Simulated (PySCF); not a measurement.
C$_{4}$H$_{9}$O$_{2}$ (SMILES [CH2]OCC(C)O), doublet, at a GFN2-xTB geometry; HF/3-21G run with PySCF.

Starting point, a job that works:

Here is a job for PySCF.
```python
from pyscf import gto, scf

mol = gto.Mole()
mol.atom = '''
    C     2.444296   -1.025036   -0.300936
    O     1.317205   -0.308743   -0.565840
    C     0.463977   -0.082881    0.527388
    C    -0.783686    0.657460    0.038948
    C    -1.611087   -0.220084   -0.896231
    O    -1.502908    1.029738    1.196426
    H     2.490448   -1.629604    0.586972
    H     3.008382   -1.275131   -1.176737
    H     0.963180    0.529740    1.290565
    H     0.168396   -1.032690    0.994369
    H    -0.452329    1.556790   -0.505233
    H    -1.989422   -1.084743   -0.354887
    H    -2.453229    0.337928   -1.301646
    H    -0.986440   -0.559316   -1.717278
    H    -2.344360    1.412315    0.924168
'''
mol.basis = '3-21g'
mol.charge = 0
mol.spin = 1
mol.verbose = 4
mol.build()

mf = scf.UHF(mol)
mf.kernel()
```

It converges to -304.66513 Eh.

Edit:
```diff
 mf = scf.UHF(mol)
-mf.kernel()
+mf.kernel
+print('E =', mf.e_tot)
```

### Question
What does the program do after this edit?

### Answer
mf.kernel was named but not called. No SCF is run; the script ends without an error and prints an energy of 0.

Edit:
```diff
 mol.atom = '''
-    C     2.444296   -1.025036   -0.300936
-    O     1.317205   -0.308743   -0.565840
-    C     0.463977   -0.082881    0.527388
-    C    -0.783686    0.657460    0.038948
-    C    -1.611087   -0.220084   -0.896231
-    O    -1.502908    1.029738    1.196426
-    H     2.490448   -1.629604    0.586972
-    H     3.008382   -1.275131   -1.176737
-    H     0.963180    0.529740    1.290565
-    H     0.168396   -1.032690    0.994369
-    H    -0.452329    1.556790   -0.505233
-    H    -1.989422   -1.084743   -0.354887
-    H    -2.453229    0.337928   -1.301646
-    H    -0.986440   -0.559316   -1.717278
-    H    -2.344360    1.412315    0.924168
+C     2.44429592   -1.02503628   -0.30093565
+O     1.31720491   -0.30874313   -0.56583977
+C     0.46397681   -0.08288066    0.52738845
+C    -0.78368637    0.65746024    0.03894765
+C    -1.61108653   -0.22008434   -0.89623149
+O    -1.50290815    1.02973766
+H     2.49044820   -1.62960395    0.58697247
+H     3.00838206   -1.27513126   -1.17673703
+H     0.96317964    0.52974000    1.29056499
+H     0.16839632   -1.03268951    0.99436903
+H    -0.45232858    1.55679033   -0.50523325
+H    -1.98942224   -1.08474277   -0.35488689
+H    -2.45322875    0.33792816   -1.30164553
+H    -0.98643999   -0.55931603   -1.71727797
+H    -2.34435957    1.41231493    0.92416785
 '''
```

### Question
What happens when this is run?

### Answer
The z coordinate of atom 6 was lost. The program stops before any SCF cycle: `ValueError: Coordinates error in O    -1.50290815    1.02973766`.

Edit:
```diff
 mol.atom = '''
-    C     2.444296   -1.025036   -0.300936
-    O     1.317205   -0.308743   -0.565840
-    C     0.463977   -0.082881    0.527388
-    C    -0.783686    0.657460    0.038948
-    C    -1.611087   -0.220084   -0.896231
-    O    -1.502908    1.029738    1.196426
-    H     2.490448   -1.629604    0.586972
-    H     3.008382   -1.275131   -1.176737
-    H     0.963180    0.529740    1.290565
-    H     0.168396   -1.032690    0.994369
-    H    -0.452329    1.556790   -0.505233
-    H    -1.989422   -1.084743   -0.354887
-    H    -2.453229    0.337928   -1.301646
-    H    -0.986440   -0.559316   -1.717278
-    H    -2.344360    1.412315    0.924168
+C     2.44429592   -1.02503628   -0.30093565
+O     1.31720491   -0.30874313   -0.56583977
+C     0.46397681   -0.08288066    0.52738845
+C    -0.78368637    0.65746024    0.03894765
+C    -1.61108653   -0.22008434   -0.89623149
+O    -1.50290815    1.02973766    1.19642637
+O    -1.50290815    1.02973766    1.19642637
+H     2.49044820   -1.62960395    0.58697247
+H     3.00838206   -1.27513126   -1.17673703
+H     0.96317964    0.52974000    1.29056499
+H     0.16839632   -1.03268951    0.99436903
+H    -0.45232858    1.55679033   -0.50523325
+H    -1.98942224   -1.08474277   -0.35488689
+H    -2.45322875    0.33792816   -1.30164553
+H    -0.98643999   -0.55931603   -1.71727797
+H    -2.34435957    1.41231493    0.92416785
 '''
```

### Question
Predict the outcome of the edited job.

### Answer
The line of atom 6 was pasted twice. The program stops before any SCF cycle: `RuntimeError: Ill geometry`.
